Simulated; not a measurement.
Values are calculated unless marked as measured or tabulated.
The xenon ion Xe4+, configuration [Kr] 4d9.75 5s2 5p2 6s0.25 (fractional occupations, a model configuration). Level of theory: Dirac Kohn-Sham, LDA (Slater exchange, Perdew-Wang correlation), spin-unpolarised, spherical densities, finite nucleus; open shells fill j = l - 1/2 first; Fermi nuclear charge, rms radius 4.7859 fm (a radial shooting solver on a logarithmic mesh with Libxc functionals).

X-ray form factor f0, the Fourier transform of the density (f0(0) = 50):

sin(theta)/lambda (1/angstrom)  f0 (electrons)
0.05                                    49.404
0.1                                     47.776
0.15                                    45.471
0.2                                     42.839
0.25                                    40.128
0.3                                     37.493
0.4                                     32.727
0.5                                     28.724
0.6                                     25.423
0.8                                     20.641
1                                       17.602
1.25                                    14.865
1.5                                     12.468
2                                        8.559

The calculation behind this took 0.12 s of wall time on one thread (processor not recorded).
